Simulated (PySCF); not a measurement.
From one molecule to another.

First species: CH4F4OSi2.
Cartesian coordinates in Å at the GFN2-xTB level; atoms count from 1:
```
atom  x, y, z in Å
F1    -0.7254    1.9551    1.3195
Si2   -0.5479    1.0842   -0.0075
O3     0.8715    0.3841    0.0119
Si4    2.2081   -0.5672    0.2145
C5    -1.8799   -0.3185    0.1368
F6    -1.9427   -1.0684   -0.9862
F7    -3.1314    0.1339    0.3398
F8    -1.6277   -1.1859    1.1374
H9    -0.7637    1.8951   -1.1780
H10    1.9611   -1.7454   -0.6088
H11    3.2852    0.2829   -0.2829
H12    2.2941   -0.8506    1.6421
```

Second species: C₅H₇ClN₂Si.
SMILES: `N#CC(C#N)[C@@H](Cl)C[SiH3]`

Levels: CAM-B3LYP/def2-SVPD for dipole moment, HOMO energy, LUMO energy, HOMO–LUMO gap, static isotropic polarisability and electronic spatial extent ⟨r²⟩ about the centre of nuclear charge; TDDFT CAM-B3LYP/def2-SVPD for lowest singlet excitation; TDA CAM-B3LYP/def2-SVPD for lowest triplet excitation (Tamm–Dancoff); GFN2-xTB for rotational constant A and rotational constant C. Geometries: GFN2-xTB. All species are isolated and taken at one optimised geometry, non-relativistic unless stated. Electronic properties by PySCF.

Dipoles, sizes and rotational constants follow the conformer. The torsions of the flexible species, by atom-mapped SMILES:
- `[F:1][Si@@H:2]([O:3][SiH3:4])[C:5]([F:6])([F:7])[F:8]`: F1–Si2–C5–F6 174°
- `[N:1]#[C:2][CH:3]([C:4]#[N:5])[C@@H:6]([Cl:7])[CH2:8][SiH3:9]`: C2–C3–C6–Cl7 173°, C3–C6–C8–Si9 -174°

Values for the first species:

| Property | Result |
| --- | --- |
| Dipole moment | 3.06 D |
| HOMO energy | -10.70 eV |
| LUMO energy | 0.41 eV |
| HOMO–LUMO gap | 11.11 eV |
| Lowest singlet excitation | 7.72 eV |
| Lowest triplet excitation (Tamm–Dancoff) | 7.27 eV |
| Static isotropic polarisability | 65.9 au |
| Electronic spatial extent ⟨r²⟩ about the centre of nuclear charge | 1473 bohr² |
| Rotational constant A | 2.046 GHz |
| Rotational constant C | 0.759 GHz |

(1) Estimate the same properties for the second species, and the change in each.

## Answers

(1) 
| property | first | second | second less first |
| --- | --- | --- | --- |
| dipole moment | 3.06 D | 3.23 D | +0.17 D |
| HOMO energy | -10.70 eV | -10.77 eV | -0.07 eV |
| LUMO energy | 0.41 eV | 0.14 eV | -0.27 eV |
| HOMO–LUMO gap | 11.11 eV | 10.91 eV | -0.20 eV |
| lowest singlet excitation | 7.72 eV | 7.20 eV | -0.52 eV |
| lowest triplet excitation (Tamm–Dancoff) | 7.27 eV | 6.38 eV | -0.89 eV |
| static isotropic polarisability | 65.9 au | 102.4 au | +36.5 au |
| electronic spatial extent ⟨r²⟩ about the centre of nuclear charge | 1473 bohr² | 1800 bohr² | +327 bohr² |
| rotational constant A | 2.046 GHz | 1.471 GHz | -0.575 GHz |
| rotational constant C | 0.759 GHz | 0.663 GHz | -0.096 GHz |

On the first: The 8 singlets span 7.72 to 9.36 eV, and their oscillator strengths add up to 0.27. No computed singlet falls in the visible range (750 to 380 nm, 1.65 to 3.26 eV); S1 lies 4.46 eV above its blue end.

On the second: A dipole of 3.23 D is allowed in C1, and pure rotational transitions are dipole-allowed. The principal polarisabilities are 90.5, 104.3 and 112.5 au; their mean is the isotropic value.

Timing: of two timed runs behind this (TDDFT CAM-B3LYP/def2-SVPD; inputs of 12 to 16 atoms), the shorter took 35 s of wall time and the longer 2.7 min, on one thread of Arm Neoverse N1 (where recorded). Some hosts were shared with other jobs.
